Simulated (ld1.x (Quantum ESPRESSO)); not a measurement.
Configuration tests for dysprosium (Dy) (TM semilocal)

```
Element                 : dysprosium (Dy)
Generator               : ld1.x (Quantum ESPRESSO) 7.5
Type                    : norm-conserving Troullier–Martins (semilocal form)
Functional              : PBEsol
Relativity              : scalar-relativistic
Frozen core             : [Kr] 4d10 4f9
Valence charge          : 11
Reference configuration : 5s2 5p6 5d1 6s1.5 6p0 (charge +0.5)
Partial waves           : 5p (bound): rc 2.10 bohr; 5d (bound): rc 2.85 bohr; 5s (bound): rc 1.40 bohr
Local potential         : the s channel
Core correction         : Bessel-smoothed model core, default radius (core density twice the valence density)
```

Occupied shells without a wave of their own: 6s. They enter only through the test configuration that unscreens the potential, and ld1.x also counts them in the model core charge.

Energies are relative to the spin-unpolarised reference configuration 5s2 5p6 5d1 6s1.5 6p0; without spin polarisation the order of configurations can differ from experiment.

ld1.x takes every shell without a wave as core, so the model core holds the 6s electrons as well and exchange and correlation see them twice. This cancels in the reference configuration, but the file is broken for other ones, and its errors say nothing about a proper core correction.

| valence configuration | charge | ΔE all-electron (eV) | error AE − PS (meV) |
| --- | --- | --- | --- |
| 5s2 5p6 5d1 6s2 6p0 | 0 | -2.774 | +3.6 |
| 5s2 5p6 5d1 6s1 6p0 | +1 | 4.094 | -81 |
| 5s2 5p6 5d1 6s0 6p0 | +2 | 16.468 | -591 |
| 5s2 5p6 5d1 6s0 6p1 | +1 | 7.872 | -96 |
| 5s2 5p6 5d1 6s0 6p2 | 0 | 3.458 | -104 |
| 5s2 5p6 5d2 6s0 6p0 | +1 | 5.561 | -248 |
| 5s2 5p6 5d1.5 6s1.5 6p0 | 0 | -1.756 | -20 |

These tests converged, but a pseudo level misses the all-electron one widely, so the file describes the atom poorly there or has found another state: 5s2 5p6 5d1 6s0 6p0: empty 6p by 5.4 eV; 5s2 5p6 5d2 6s0 6p0: empty 6p by 3.2 eV.

The run behind this needed 2.1 s of wall time on one thread (processor not recorded).
